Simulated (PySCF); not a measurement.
Isomers of C6H8S. Theory: PBE0-D3(BJ)/def2-SVP geometry optimisation, gas phase in PySCF. Energies are electronic, without zero-point or thermal terms, for one conformer each. No frequencies were run at this level. Point groups hold within 0.08 Å.

Question: Order them by energy at this level, lowest first, and give relative energies in kcal/mol.
A. `[CH:1]#[C:2][C@@H:3]1[CH2:4][CH2:5][S:6][CH2:7]1` with C2–C3–C4–C5 -174°, C3–C4–C5–S6 36°, C4–C5–S6–C7 -11°, C5–S6–C7–C3 -16°
B. `[CH3:1][CH2:2][c:3]1[cH:4][cH:5][s:6][cH:7]1` with C1–C2–C3–C4 74° (3-ethylthiophene)
C. 2,3-dimethylthiophene (`c1(ccsc1C)C`)

Answer: C (0.0), B (3.0), A (44.6).

As drawn, the lowest has an aromatic ring, which the highest lacks; the highest has a C≡C bond, which the lowest lacks.

| SMILES | E (Eh) | E rel (kcal/mol) | dipole (D) | point group | A, B, C (MHz) |
| --- | --- | --- | --- | --- | --- |
| Cc1ccsc1C | -630.94434 | 0.0 | 0.95 | – | 3197, 2370, 1385 |
| CCc1ccsc1 | -630.93962 | 3.0 | 0.83 | C1 | 5556, 1400, 1218 |
| C#C[C@@H]1CCSC1 | -630.87330 | 44.6 | 1.49 | C1 | 5416, 1388, 1158 |

Q: As an exercise, what shares would exp(−E/RT) give at 2000 K from these electronic energies alone (no entropy, no degeneracies)?

A: RT = 3.974 kcal/mol: Cc1ccsc1C 67.8 %, CCc1ccsc1 32.2 %, C#C[C@@H]1CCSC1 under 0.1 %.

Time and hardware: 3 timed runs behind this (PBE0-D3(BJ)/def2-SVP geometry optimisation; inputs of 15 atoms) took 33 s to 1.8 min of wall time each, on one thread of Intel Xeon at 2.5 GHz (where recorded). Some hosts were shared with other jobs.
